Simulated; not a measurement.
Fractional charge and spin in the 7s shell of actinium: the spin-up occupation runs from 0 to 1 and the spin-down occupation from 0 to 1; the fullest corner is Ac+, [Rn] 7s(up 1, down 1). Method: scalar-relativistic Kohn-Sham, BLYP, spin-polarised, spherical densities, finite nucleus; Fermi nuclear charge, rms radius of each element as measured or else 0.836 A^(1/3) + 0.57 fm; computed with a radial shooting solver on a logarithmic mesh with Libxc functionals. Energy (eV) above the fullest corner. The planes named below are the two flat planes that join the four corners, with an edge along up + down = one added electron.

down \ up       0     0.5       1
0          29.507  19.923  11.756
0.5        19.923  11.878   5.216
1          11.756   5.216   0.000

Corners above the fullest one (they belong to Ac2+ and the next ion): (up 1, down 0) 11.756 eV, (up 0, down 1) 11.756 eV, (up 0, down 0) 29.507 eV. With half an added electron in each spin the energy lies 0.122 eV from the planes (fractional-spin error, the static-correlation error of a stretched bond), and with half an added electron in spin up alone -0.709 eV (fractional-charge error). For a frontier s shell over closed shells the exact functional lies on the planes.

Run times: 6 timed runs behind this took 0.33 to 0.36 s of wall time each (median 0.34 s), on one thread (processor not recorded).
